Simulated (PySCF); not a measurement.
Geometry (Å), X unknown:
```csv
atom,x,y,z
X1,0.02,0.02,0.00
C2,0.00,-0.01,2.21
H3,-0.44,0.90,2.61
H4,1.01,-0.11,2.62
H5,-0.59,-0.86,2.58
C6,0.01,0.02,-2.21
H7,-1.02,0.02,-2.59
H8,0.51,-0.87,-2.61
H9,0.51,0.90,-2.61
```

Total charge 0, multiplicity 1, GFN2-xTB geometry.

GIAO shieldings of the other atoms, PBE, x2c-TZVPall-2c with free s on X and pcSseg-1 elsewhere, two-component X2C with screened spin–orbit coupling, IEF-PCM dichloromethane (PySCF).

```json
{"atoms": "C2/C6", "spin-free (ppm)": "189.1", "with spin–orbit (ppm)": "182.0"}
{"atoms": "H3/H4/H5/H7/H8/H9", "spin-free (ppm)": "31.73", "with spin–orbit (ppm)": "31.69"}
```

The difference holds spin–orbit coupling.

Problem. What is X, and roughly what is its own shielding with spin–orbit coupling?

Solution. X is cadmium (Cd); σ = 4005 ppm at X1. The compound is SMILES [CH3][Cd][CH3], C2H6Cd.

Timing: of two timed runs behind this (inputs of 9 atoms), the shorter took 12 s of wall time and the longer 31 s, on one thread of Arm Neoverse V1. The hosts were shared with other jobs, which can slow a run.
